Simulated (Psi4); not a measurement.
CHCl$_{2}$F (SMILES FC(Cl)Cl), singlet, geometry from GFN2-xTB.

Input for Psi4:
```
memory 2 GB

molecule mol {
0 1
  F    -0.099757    1.523765   -0.461906
  C    -0.032563    0.448366    0.337441
  Cl    1.489671   -0.407242    0.032002
  Cl   -1.421702   -0.603825    0.012262
  H    -0.062298    0.784053    1.380019
}

set basis def2-svpd
set reference rks

energy('pbe')
print_variables()
```

### Question
What does this run give for the dipole moment, nuclear repulsion energy, number of basis functions, total energy?

### Answer

The dipole moment comes out as 1.22 D and the nuclear repulsion energy is 210.9918 Eh. The number of basis functions is 105 and the total energy comes out as -1058.0523 Eh.
